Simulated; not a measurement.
A nudged elastic band was laid between two geometries of CH6NPSi (10 atoms, charge 0, multiplicity 1).

All numbers below come from RKS revPBE-D4/def2-SVP.

```
movable images  : 9
climbing image  : yes
spring          : 5.0 eV/Å²
optimiser       : quadratic models (default)
start path      : through a guess of the saddle point
force threshold : 0.05 eV/Å
iteration limit : 50
end points      : relaxed
```

Image 0:

```xyz
10
Properties=species:S:1:pos:R:3
P -2.153 0.953 -0.070
Si 0.035 0.579 0.375
C 0.784 -1.114 0.601
N 0.962 -0.442 -0.730
H -2.171 -0.155 -0.991
H -1.866 1.907 -1.114
H 0.704 1.711 1.101
H 1.666 -1.197 1.268
H 0.190 -2.048 0.569
H 1.932 -0.245 -1.006
```

Image 10:

```xyz
10
Properties=species:S:1:pos:R:3
P -2.033 0.441 -0.859
Si -0.024 0.399 0.173
C 0.873 -1.201 0.520
N 1.229 -0.470 -0.736
H -2.700 0.933 0.324
H -1.841 1.777 -1.374
H 0.377 1.579 1.013
H 1.605 -1.201 1.354
H 0.404 -2.191 0.360
H 2.193 -0.117 -0.772
```

(1) Which bonds break or form, and what moves?

(2) Give the energies along the band, and the barrier.

(3) What is the geometry of the highest image?

(4) What are the harmonic wavenumbers there?

## Answers

(1) No bond is made or broken. The height of P1 over the plane of its neighbours goes from -0.89 to 0.89 Å.

(2) The forces met the threshold. The highest image is number 5 of 0 to 10, 1.01 eV above the first end and 1.01 eV above the last; the last end lies 0.00 eV below the first. A vibrational analysis at the climbing image gives one clearly imaginary mode, 664i cm⁻¹: a first-order saddle point.

```
image  path coordinate (Å)  energy (eV)  height of P1 over the plane of its neighbours (Å)
    0                 0.00         0.00                                              -0.89
    1                 0.39         0.00                                              -0.89
    2                 0.77         0.03                                              -0.86
    3                 1.16         0.13                                              -0.76
    4                 1.54         0.58                                              -0.43
    5                 1.93         1.01                                              -0.01
    6                 2.75         0.05                                               0.80
    7                 3.58         0.03                                               0.91
    8                 4.41         0.03                                               0.89
    9                 5.23         0.01                                               0.89
   10                 6.06         0.00                                               0.89
```

(3) 
```xyz
10
Properties=species:S:1:pos:R:3:forces:R:3
P -1.848 0.898 -0.589 0.00 0.00 0.00
Si 0.134 0.500 0.211 -0.01 -0.01 -0.01
C 0.904 -1.124 0.705 0.00 0.00 -0.02
N 1.198 -0.555 -0.662 0.01 0.04 0.04
H -2.620 -0.018 -1.332 0.00 0.00 0.00
H -2.493 2.142 -0.420 0.00 0.00 0.00
H 0.556 1.762 0.902 0.00 0.00 0.00
H 1.719 -1.108 1.460 0.00 0.00 0.00
H 0.364 -2.093 0.700 0.00 0.00 0.00
H 2.170 -0.455 -0.972 -0.01 -0.02 -0.02
```

(4) 664i, 121, 162, 244, 379, 438, 495, 574, 683, 721, 741, 786, 964, 984, 1009, 1057, 1166, 1410, 2171, 2485, 2531, 2967, 3049, 3480 cm⁻¹.

The run took 17 min on 1 thread of Arm Neoverse V1 (shared host), peak memory 0.13 GiB.
